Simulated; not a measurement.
Values are calculated unless marked as measured or tabulated.
At III, configuration [Hg] 6p2.75 6d0.25 (fractional occupations, a model configuration).

Code: a radial shooting solver on a logarithmic mesh with Libxc functionals. Model: Dirac Kohn-Sham, LDA (Slater exchange, Perdew-Wang correlation), spin-unpolarised, spherical densities, finite nucleus; open shells fill j = l - 1/2 first; Fermi nuclear charge, rms radius 5.5391 fm.

Energy parts (eV):
total: -623315.86
kinetic: 734639.77
electron-nucleus: -1583709.10
Hartree: 236715.50
exchange-correlation: -10962.04

Orbitals (lengths in bohr, moments of r in powers of bohr; <r^-3> diverges for s and p1/2; r(max) is where P^2 peaks):
orbital	occ.	eigenvalue (eV)	<r^-3>	r(max)
1s1/2	2	-95617.26	-	0.009309
2s1/2	2	-17336.87	-	0.05460
2p1/2	2	-16687.43	-	0.03965
2p3/2	4	-14090.46	26550	0.04772
3s1/2	2	-4243.484	-	0.1537
3p1/2	2	-3946.359	-	0.1428
3p3/2	4	-3361.056	6362	0.1591
3d3/2	4	-2871.883	1123	0.1230
3d5/2	6	-2748.682	901.2	0.1274
4s1/2	2	-1012.994	-	0.3442
4p1/2	2	-882.2390	-	0.3409
4p3/2	4	-735.8074	1600	0.3735
4d3/2	4	-522.4679	259.2	0.3632
4d5/2	6	-495.1512	202.9	0.3730
4f5/2	6	-216.8150	46.56	0.3249
4f7/2	8	-210.3150	43.96	0.3293
5s1/2	2	-204.8796	-	0.7366
5p1/2	2	-157.9202	-	0.7665
5p3/2	4	-127.8241	325.2	0.8416
5d3/2	4	-60.8583	38.44	0.9498
5d5/2	6	-56.8975	29.45	0.9781
6s1/2	2	-37.4373	-	1.693
6p1/2	2	-26.1849	-	1.913
6p3/2	0.75	-22.3645	40.61	2.136
6d3/2	0.25	-10.5232	2.821	3.098
6d5/2	0	-10.2309	2.212	3.191

The highest occupied level is 6d3/2 at -10.523 eV. The density falls to 0.001 e/bohr^3 at r = 4.07 bohr. The electron density at the nucleus is 3.489e+06 e/bohr^3. Summed over all electrons, <r^2> = 55.22 bohr^2, which gives a Langevin (diamagnetic) susceptibility term of -43.7 x 10^-6 cm^3/mol.

Run time: the run behind this took 0.17 s on one thread (processor not recorded).
